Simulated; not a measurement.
Geometry optimisation, DFT PBE-D3(BJ), scalar-relativistic, plane waves, PAW.

Input:

```yaml
accuracy: low
crystal:
  lattice:
    - [6.441688, 0.0, 0.0]
    - [0.0, 6.441688, 0.0]
    - [0.0, 0.0, 6.441688]
  atoms:
    - { symbol: O, position: [0.9237695, 0.9528713, 0.3575092] }
    - { symbol: H, position: [0.9017594, 0.8809875, 0.2272937] }
    - { symbol: H, position: [0.9204783, 0.8433819, 0.4605094] }
    - { symbol: O, position: [0.6521459, 0.5192226, 0.8846468] }
    - { symbol: H, position: [0.5547451, 0.6202781, 0.8307148] }
    - { symbol: H, position: [0.6588377, 0.414224, 0.7772302] }
    - { symbol: O, position: [0.1844847, 0.6139443, 0.2691916] }
    - { symbol: H, position: [0.081337, 0.5768155, 0.3720984] }
    - { symbol: H, position: [0.1048336, 0.6330642, 0.1431046] }
    - { symbol: O, position: [0.598605, 0.0043222, 0.1192042] }
    - { symbol: H, position: [0.6904736, 0.123317, 0.1163427] }
    - { symbol: H, position: [0.5835613, -0.0265055, 0.265598] }
    - { symbol: O, position: [0.9753267, 1.0558546, 0.8958011] }
    - { symbol: H, position: [1.0773128, 0.9483419, 0.9212504] }
    - { symbol: H, position: [0.8619348, 0.9833067, 0.828817] }
    - { symbol: O, position: [0.1544767, 0.4952918, 0.717697] }
    - { symbol: H, position: [0.0854824, 0.6174408, 0.7718008] }
    - { symbol: H, position: [0.0647659, 0.4492459, 0.6061643] }
    - { symbol: O, position: [0.3296004, -0.1356811, 0.6031851] }
    - { symbol: C, position: [0.4036139, 0.0574063, 0.637706] }
    - { symbol: O, position: [0.5196702, 0.1509972, 0.52283] }
    - { symbol: H, position: [0.3886884, -0.1802164, 0.4702168] }
    - { symbol: H, position: [0.3424407, 0.1158686, 0.7853494] }
basis:
  ecutwfc: 420.0
kpoints:
  mp_grid: { grid: [1, 1, 1] }
hamiltonian:
  xc: pbe
  dispersion: d3bj
scf:
  occupations: { method: fermi_dirac, width: 0.05 }
  lower_state_search: "off"
relax:
  f_tol: 0.3
  max_steps: 15
  adjacent_minimum: "off"
output:
  write_density: true
  write_potential: true
  elf: true
  volumetric_format: npy
```

Launched with:

```bash
$ dft run input.yaml --threads 1 --pin off --max-ram 3072MiB --backend cpu --events-out ev --progress --plain --runs-dir out
```

Question: Where does it end, and by what steps?

Answer: It did not converge within its limit. Limits of this set-up: coarse k mesh, low accuracy level. After 14 steps the energy has fallen by 2.983 eV; H6 moved furthest, 1.27 Å.

```json
{"step": "0", "energy less start (eV)": "0.0000", "largest force component (eV/Å)": "1.062", "accepted": "yes"}
{"step": "1", "energy less start (eV)": "-0.4737", "largest force component (eV/Å)": "1.022", "accepted": "yes"}
{"step": "2", "energy less start (eV)": "-0.7527", "largest force component (eV/Å)": "1.432", "accepted": "yes"}
{"step": "3", "energy less start (eV)": "-1.0352", "largest force component (eV/Å)": "1.403", "accepted": "yes"}
{"step": "4", "energy less start (eV)": "-1.3521", "largest force component (eV/Å)": "1.870", "accepted": "yes"}
{"step": "5", "energy less start (eV)": "-1.7008", "largest force component (eV/Å)": "1.408", "accepted": "yes"}
{"step": "6", "energy less start (eV)": "-1.9907", "largest force component (eV/Å)": "1.030", "accepted": "yes"}
{"step": "7", "energy less start (eV)": "-2.1939", "largest force component (eV/Å)": "1.411", "accepted": "yes"}
{"step": "8", "energy less start (eV)": "-2.3774", "largest force component (eV/Å)": "1.140", "accepted": "yes"}
{"step": "9", "energy less start (eV)": "-2.5066", "largest force component (eV/Å)": "1.618", "accepted": "yes"}
{"step": "10", "energy less start (eV)": "-2.6728", "largest force component (eV/Å)": "0.817", "accepted": "yes"}
{"step": "11", "energy less start (eV)": "-2.7625", "largest force component (eV/Å)": "0.522", "accepted": "yes"}
{"step": "12", "energy less start (eV)": "-2.8282", "largest force component (eV/Å)": "0.883", "accepted": "yes"}
{"step": "13", "energy less start (eV)": "-2.9132", "largest force component (eV/Å)": "0.544", "accepted": "yes"}
{"step": "14", "energy less start (eV)": "-2.9831", "largest force component (eV/Å)": "0.404", "accepted": "yes"}
```

```xyz
23
Lattice="6.4417 0.0000 0.0000 0.0000 6.4417 0.0000 0.0000 0.0000 6.4417" Properties=species:S:1:pos:R:3
O 5.684 5.691 2.835
H 5.094 5.838 2.055
H 6.413 5.108 2.517
O 4.352 3.764 5.595
H 4.137 4.564 6.127
H 3.740 3.826 4.840
O 1.402 4.062 2.391
H 1.030 3.447 3.108
H 1.565 3.532 1.587
O 4.010 -0.265 0.628
H 4.611 0.285 0.072
H 3.525 0.340 1.245
O 6.014 6.864 5.214
H 6.730 6.331 5.596
H 5.834 6.421 4.330
O 0.388 2.937 4.503
H -0.425 3.406 4.808
H 0.182 1.995 4.723
O 2.427 -0.693 4.106
C 2.826 0.554 3.887
O 2.976 1.092 2.795
H 2.212 -1.193 3.253
H 2.948 1.105 4.847
```

The run took 29 s on 1 thread of Arm Neoverse V2, on a shared host, peak memory 0.34 GiB.
